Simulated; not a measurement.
Trial structure: [GeBr2]+ (intended: bonds Ge1–Br2, Ge1–Br3), all coordinates scaled by 1.25.

```xyz
3

Ge     0.0000     0.0000     1.2543
Br     1.2662    -1.8896    -0.6272
Br    -1.2662     1.8896    -0.6272
```
Charge +1, spin multiplicity 2.

**Question.** Does this structure survive relaxation with PBE/def2-TZVP, unrestricted, and what comes out?

**Answer.** After 8 energy evaluations the energy has fallen by 46.1 kcal/mol and the intended bonds are there. Against the start: Newly counted as bonds: Ge1–Br2 (2.95 → 2.27 Å), Ge1–Br3 (2.95 → 2.27 Å). The end point (C2v): minimum.

Final geometry:
Bonds (Å): Ge1–Br2 2.266, Ge1–Br3 2.266; angles (°): Br2–Ge1–Br3 121.4.

At the end point <S²> = 0.75. Bonds are judged by distance (1.2 times the sum of covalent radii, 1.32 for bridging hydrogen, 1.5 where pieces are held stiffly; atoms across a flat four-ring of two O, N, S or halogen bridges, and doubly bridged s-block atoms, are not joined).
